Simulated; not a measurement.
Basis sets compared for W(CO)6 (WC₆O₆). The state is a singlet with charge 0. Geometry r2SCAN-D4/def2-SVP. The program on 4 threads of Intel Xeon 6975P-C on a shared host; times are rough, and most runs start from earlier orbitals.

```tsv
atom	x (Å)	y (Å)	z (Å)
W1	0.0001	-0.0002	-0.0003
C2	-1.2246	1.6222	-0.4139
O3	-1.9023	2.5211	-0.6423
C4	1.2243	-1.6227	0.4144
O5	1.9016	-2.5214	0.6444
C6	-1.1597	-1.1931	-1.2393
O7	-1.8012	-1.8543	-1.9253
C8	1.1607	1.1919	1.2388
O9	1.8034	1.8521	1.9247
C10	-1.2073	-0.4994	1.6112
O11	-1.8756	-0.7752	2.5037
C12	1.2066	0.5005	-1.6117
O13	1.8740	0.7786	-2.5042
```

In the def2 sets W takes a core potential; there is no spin–orbit coupling.

| level | functions | energy (Eh) | HOMO (eV) | LUMO (eV) | wall time |
| --- | --- | --- | --- | --- | --- |
| PBE-D4/def2-SVP | 200 | -746.0765 | -6.28 | -2.77 | 3.3 s |
| PBE0-D4/def2-SVP | 200 | -745.9644 | -7.19 | -1.99 | 5.5 s |

(1) Estimate the rows for PBE-D4/def2-TZVP, PBE0-D4/def2-TZVP.

Results:

(1) 
| level | functions | energy (Eh) | HOMO (eV) | LUMO (eV) | wall time |
| --- | --- | --- | --- | --- | --- |
| PBE-D4/def2-TZVP | 412 | -746.8852 | -6.39 | -2.92 | 6.5 s |
| PBE0-D4/def2-TZVP | 412 | -746.7772 | -7.22 | -2.07 | 13 s |
